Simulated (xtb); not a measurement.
xtb input (GFN2-xTB):

```bash
xtb mol.xyz --gfn 2 --sp --chrg 1 --uhf 1
```
mol.xyz:
```
3

Al    -0.00000000    -0.00000000    -1.71036253
O      0.00000000     0.00000000     0.00000000
Al     0.00000000     0.00000000     1.71036253
```

End of the output:

```
         :::::::::::::::::::::::::::::::::::::::::::::::::::::
         ::                     SUMMARY                     ::
         :::::::::::::::::::::::::::::::::::::::::::::::::::::
         :: total energy              -5.795572991722 Eh    ::
         :: gradient norm              0.025362554896 Eh/a0 ::
         :: HOMO-LUMO gap              3.276379393743 eV    ::
         ::.................................................::
         :: SCC energy                -5.816917318757 Eh    ::
         :: -> isotropic ES            0.144862191339 Eh    ::
         :: -> anisotropic ES          0.002319296153 Eh    ::
         :: -> anisotropic XC         -0.001077915495 Eh    ::
         :: -> dispersion             -0.002077819126 Eh    ::
         :: repulsion energy           0.021344327035 Eh    ::
         :: add. restraining           0.000000000000 Eh    ::
         :: total charge               1.000000000000 e     ::
         :::::::::::::::::::::::::::::::::::::::::::::::::::::

           -------------------------------------------------
          |                Property Printout                |
           -------------------------------------------------

    * Orbital Energies and Occupations

         #    Occupation            Energy/Eh            Energy/eV
      -------------------------------------------------------------
         1        2.0000           -0.8765954             -23.8534
         2        2.0000           -0.7416366             -20.1810
         3        2.0000           -0.7020242             -19.1031
         4        2.0000           -0.7020242             -19.1031
         5        2.0000           -0.5977134             -16.2646
         6        1.0000           -0.5775085             -15.7148 (HOMO)
         7                         -0.4571037             -12.4384 (LUMO)
         8                         -0.4571037             -12.4384
         9                         -0.4483796             -12.2010
        10                         -0.4483796             -12.2010
        11                         -0.4302222             -11.7069
        12                         -0.4046528             -11.0112
        13                         -0.3876292             -10.5479
        14                         -0.3876292             -10.5479
        15                         -0.3409518              -9.2778
Note: The following floating-point exceptions are signalling: IEEE_DENORMAL
normal termination of xtb
        16                         -0.3409518              -9.2778
        17                         -0.2560808              -6.9683
       ...                                ...                  ...
        22                          0.5757093              15.6658
      -------------------------------------------------------------
                  HL-Gap            0.1204047 Eh            3.2764 eV
             Fermi-level           -0.5524585 Eh          -15.0332 eV

     #   Z          covCN         q      C6AA      α(0)
     1  13 Al       0.809     0.698   334.707    47.703
     2   8 O        1.468    -0.397    20.958     6.171
     3  13 Al       0.809     0.698   334.707    47.703

 Mol. C6AA /au·bohr⁶  :       1632.595807
 Mol. C8AA /au·bohr⁸  :     140735.323547
 Mol. α(0) /au        :        101.576645

Wiberg/Mayer (AO) data.
largest (>0.10) Wiberg bond orders for each atom

 ---------------------------------------------------------------------------
     #   Z sym  total        # sym  WBO       # sym  WBO       # sym  WBO
 ---------------------------------------------------------------------------
     1  13 Al   1.796 --     2 O    1.262     3 Al   0.534
     2   8 O    2.524 --     3 Al   1.262     1 Al   1.262
     3  13 Al   1.796 --     2 O    1.262     1 Al   0.534
 ---------------------------------------------------------------------------

Topologies differ in total number of bonds
Writing topology from bond orders to xtbtopo.mol

molecular dipole:
                 x           y           z       tot (Debye)
 q only:        0.000       0.000       0.000
   full:       -0.000      -0.000       0.000       0.000
molecular quadrupole (traceless):
                xx          xy          yy          xz          yz          zz
 q only:       -7.296       0.000      -7.296       0.000       0.000      14.591
  q+dip:       -8.537       0.000      -8.537       0.000      -0.000      17.074
   full:       -6.367       0.000      -6.367       0.000      -0.000      12.733

           -------------------------------------------------
          | TOTAL ENERGY               -5.795572991722 Eh   |
          | GRADIENT NORM               0.025362554896 Eh/α |
          | HOMO-LUMO GAP               3.276379393743 eV   |
           -------------------------------------------------

------------------------------------------------------------------------
------------------------------------------------------------------------
 total:
 SCF:
```
